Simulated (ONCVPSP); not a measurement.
**Pseudopotential generation for thulium: ONCV, LDA (Perdew-Wang 92), fully relativistic.**

| Quantity | Value |
| --- | --- |
| Element | thulium |
| Generator | ONCVPSP 4.0.1 |
| Type | optimised norm-conserving Vanderbilt (ONCV) |
| Functional | LDA (Perdew-Wang 92) |
| Relativity | fully relativistic |
| Frozen core | [Kr] 4d10 |
| Valence charge | 23 |
| Reference configuration | 4f13 5s2 5p6 6s2 |
| Partial waves | 5s+6s: rc 1.95 bohr, ncon 3, nbas 6, qcut 8 1/bohr, 2 projectors; 5p: rc 1.45 bohr, ncon 5, nbas 8, qcut 6.6 1/bohr, 2 projectors, debl 1.6 Ha; d scattering state at 0.02 Ha: rc 1.45 bohr, ncon 4, nbas 8, qcut 6.7 1/bohr, 1 projector; 4f: rc 0.90 bohr, ncon 5, nbas 9, qcut 15.5 1/bohr, 2 projectors, debl 1.4 Ha |
| Local potential | polynomial inside 0.60 bohr (lpopt 5, dvloc0 6 Ha) |
| Core correction | polynomial model core, fcfact 0.65 |

Open shells are filled in proportion to 2j + 1.

In the d channel the program set the typed energies aside and used 0.050 Ha (j = l + 1/2; the other j can differ).

All-electron outer shells of the reference configuration (LDA (PZ), scalar-relativistic, ld1.x):

| shell | level (eV) | outermost node (bohr) | outermost maximum (bohr) |
| --- | --- | --- | --- |
| 5s | -53.54 | 0.59 | 1.10 |
| 5p | -27.05 | 0.64 | 1.26 |
| 6s | -4.04 | 1.49 | 3.25 |
| 4f | -3.31 | – | 0.49 |

Results:

```json
{"Cutoffs needed": "382 Ha and 598 Ha (the cutoffs (Ha) at which the residual kinetic energy of the hardest occupied pseudo-wave falls to 1 and 0.1 mHa per electron)", "Ghost test": "ghosts flagged at negative energy: s at -813.7 eV, p3/2 at -246.1 eV, d5/2 at -35.2 eV, p1/2 at -201.4 eV, d3/2 at -26.0 eV; GHOST(+) flagged for s at 177.6 eV; a true bound ghost makes a file unfit for plane-wave use", "Configuration tests": "tests left out (the all-electron energies of this program are off by 10 to 40 meV for near-neutral 4f atoms)", "rms error of d²Exc/dni dnj": "7.07 mHa without and 2.76 mHa with the model core"}
```

Generation and tests took about 6 s on one core of a shared server CPU.
